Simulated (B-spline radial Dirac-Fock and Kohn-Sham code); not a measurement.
# Form factor and incoherent scattering function of Nd⁺

System: neodymium as Nd⁺, configuration [Xe] 4f3 5d1 6s1 (not the ground configuration).

Level of theory: Dirac-Fock densities; a radial atomic solver. f₀ is the Fourier transform of the spherical electron density, S the Waller-Hartree incoherent function, and s = sin θ/λ.

| s (Å⁻¹) | f₀ | S |
| --- | --- | --- |
| 0 | 59.000 | 0.000 |
| 0.05 | 57.871 | 1.390 |
| 0.1 | 55.126 | 3.992 |
| 0.15 | 51.783 | 6.622 |
| 0.2 | 48.354 | 9.176 |
| 0.25 | 45.041 | 11.578 |
| 0.3 | 41.965 | 13.834 |
| 0.35 | 39.189 | 15.930 |
| 0.4 | 36.714 | 17.822 |
| 0.45 | 34.500 | 19.501 |
| 0.5 | 32.496 | 21.002 |
| 0.6 | 28.964 | 23.666 |
| 0.7 | 25.936 | 26.087 |
| 0.8 | 23.371 | 28.352 |
| 0.9 | 21.253 | 30.474 |
| 1 | 19.539 | 32.449 |
| 1.1 | 18.153 | 34.262 |
| 1.2 | 17.010 | 35.901 |
| 1.4 | 15.140 | 38.652 |
| 1.6 | 13.501 | 40.818 |
| 1.8 | 11.945 | 42.581 |
| 2 | 10.485 | 44.082 |
| 2.5 | 7.609 | 47.097 |
| 3 | 5.958 | 49.377 |
| 3.5 | 5.082 | 51.140 |
| 4 | 4.512 | 52.529 |
| 5 | 3.542 | 54.523 |
| 6 | 2.688 | 55.788 |

f₀ starts at the number of electrons, 59, and has fallen to half at s ≈ 0.58 Å⁻¹. The sum of ⟨r²⟩ over the electrons is 65.14 bohr².

Values without a named source are computed, but for edge energies of neutral atoms, which are taken from tables.
